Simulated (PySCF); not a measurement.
Compound: C5H10Ge.
SMILES with atom numbers: `[CH2:1]=[CH:2][GeH:3]1[CH2:4][CH2:5][CH2:6]1` (hydrogens: H7, H8 on C1; H9 on C2; H10 on Ge3; H11, H12 on C4; H13, H14 on C5; H15, H16 on C6)

Geometry (PBE0-D3(BJ)/def2-SVP, Å), atoms numbered from 1 in this order:
```
atom  x, y, z in Å
C1     3.134    0.236    0.232
C2     1.918    0.272   -0.323
Ge3    0.288   -0.092    0.655
C4    -1.287    1.090    0.433
C5    -2.155   -0.181    0.269
C6    -1.109   -1.239   -0.155
H7     4.044    0.447   -0.342
H8     3.279   -0.009    1.290
H9     1.832    0.524   -1.388
H10    0.657   -0.429    2.117
H11   -1.199    1.654   -0.510
H12   -1.585    1.789    1.227
H13   -3.006   -0.070   -0.426
H14   -2.584   -0.460    1.246
H15   -0.973   -1.266   -1.248
H16   -1.278   -2.266    0.198
```

Computed with PBE0-D3(BJ)/def2-SVP geometry optimisation, gas phase in PySCF 2.14.0.

Masses are those of the commonest isotopes; rigid-rotor values at the optimised geometry. The values belong to one conformer with, in the numbering `[CH2:1]=[CH:2][GeH:3]1[CH2:4][CH2:5][CH2:6]1`, C1–C2–Ge3–C4 135°, C2–Ge3–C4–C5 133°, Ge3–C4–C5–C6 -22°, C4–C5–C6–Ge3 22°, C2–Ge3–C6–C5 -133°.

(1) What are A, B and C (cm⁻¹)?

(2) Classify the top.

(3) What does the inertial defect say?

(4) Give the other two planar moments, Paa and Pbb, and the rms extents of the mass along the axes.

(5) Which types of transition are allowed, and where do some lines up to J = 5 fall?

(6) Estimate the classical rotational partition function at 10 K, 25 K and 298.15 K.

Results:

(1) Ia = 75.38, Ib = 336.30, Ic = 357.47 u·Å²; 505379 MHz·u·Å²/I gives 6705, 1503 and 1414 MHz, that is A = 0.22365, B = 0.05013, C = 0.04716 cm⁻¹.

(2) A near-prolate asymmetric top. Ray's parameter κ = (2B − A − C)/(A − C) = -0.966; −1 is the prolate and +1 the oblate limit.

(3) Not planar: Δ = Ic − Ia − Ib = -54.21 u·Å². For a rigid frame Δ = −2 Σ m c², so Σ m c² = 27.10 u·Å² lies off the ab plane: 13.20 from hydrogen and 13.90 from heavier atoms. The atom farthest from that plane is 1.79 Å away.

(4) Paa = Σ m a² = (Ib + Ic − Ia)/2 = 309.19 and Pbb = Σ m b² = (Ia + Ic − Ib)/2 = 48.27 u·Å². With the mass M = 144.00 u, the rms extents √(P/M) along a, b and c are 1.47, 0.58, 0.43 Å.

(5) The dipole components are |μa| = 0.32 D, |μb| = 0.00 D, |μc| = 0.36 D; the mirror of this Cs structure is the ac plane, so μb vanishes by symmetry and there are no b-type lines. The squared components, which scale the intensities, stand as 0.79 : 1.00 (a : c). Some lines, for components of 0.1 D or more:

```
type  branch         J(Ka,Kc)    MHz  lower level (cm⁻¹)
   a       Q  4(1,3) ← 4(1,4)    890               1.133
   a       Q  5(1,4) ← 5(1,5)   1335               1.612
   a       R  1(0,1) ← 0(0,0)   2917               0.000
   c       Q  2(1,2) ← 2(0,2)   5114               0.292
   c       Q  1(1,1) ← 1(0,1)   5202               0.097
   a       R  3(1,3) ← 2(1,2)   8615               0.462
   a       R  3(0,3) ← 2(0,2)   8745               0.292
   a       R  3(2,1) ← 2(2,0)   8754               0.992
   a       R  3(1,2) ← 2(1,1)   8882               0.471
   c       R  3(1,2) ← 2(0,2)  14264               0.292
   a       R  5(2,3) ← 4(2,2)  14603               1.673
   c       Q  4(2,3) ← 4(1,3)  15297               1.163
   c       Q  3(3,1) ← 3(2,1)  26228               1.284
   c       R  4(2,3) ← 3(1,3)  27673               0.750
   c       R  3(3,0) ← 2(2,0)  34982               0.992
   c       R  4(4,0) ← 3(3,0)  48392               2.159
   c       R  5(4,1) ← 4(3,1)  51309               2.548
   c       R  5(5,1) ← 4(4,1)  61802               3.773
```

(6) Point group Cs, symmetry number σ = 1; q = (√π/σ)·√((kT/h)³/(ABC)), k/h = 20836.6 MHz/K: 1410 at 10 K, 5580 at 25 K, 230000 at 298.15 K.

No frequency check. Constants of a rigid frame at the computed geometry: no zero-point averaging, no centrifugal distortion.

The PBE0-D3(BJ)/def2-SVP geometry optimisation behind this (16 atoms in its input) took 1.7 min (wall time) on one thread of Arm Neoverse V1, with a peak memory of 0.6 GiB. The host was shared, so the time is rough.
